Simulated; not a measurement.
Isomers of C2H8Si2, relaxed with PBE0-D4/def2-TZVP; electronic energies, one conformer each and not always the lowest. Functionals use def2-TZVPP; CBS adds triple-zeta CCSD(T) − MP2 to the MP2 limit of def2-TZVPP and def2-QZVPP.

Problem. Order them by energy at frozen-core CCSD(T)/CBS, lowest first. (Best estimate.)
A. `CC1[SiH2][SiH2]1`
B. `[SiH3]/C=C/[SiH3]`
C. `C=C([SiH3])[SiH3]`
D. `[SiH3][SiH]1CC1`
E. `C1[SiH2]C[SiH2]1`

Solution. E (0.0 kJ/mol), C (101.8 kJ/mol), B (107.2 kJ/mol), D (130.0 kJ/mol), A (140.3 kJ/mol).

Problem. How do B2PLYP, r2SCAN-D4, PBE0-D4, B3LYP-D4 place them (kJ/mol, against `C1[SiH2]C[SiH2]1`)? (Estimate.)

Solution. The calculation gave: 
```csv
isomer,B2PLYP,r2SCAN-D4,PBE0-D4,B3LYP-D4
`CC1[SiH2][SiH2]1`,137.7,134.4,132.4,133.8
`[SiH3]/C=C/[SiH3]`,97.0,118.2,125.6,93.4
`C=C([SiH3])[SiH3]`,93.9,113.9,120.5,88.8
`[SiH3][SiH]1CC1`,124.6,122.4,121.6,122.2
```

B3LYP here is the variant with VWN-RPA as its local correlation; programs differ in this.

Wall time of a run on species here: CCSD(T)/def2-QZVPP single point, 1.9 min. It ran on one NVIDIA H100 GPU, with 2 threads of AMD EPYC 7R13. Shared host and GPU; development build.
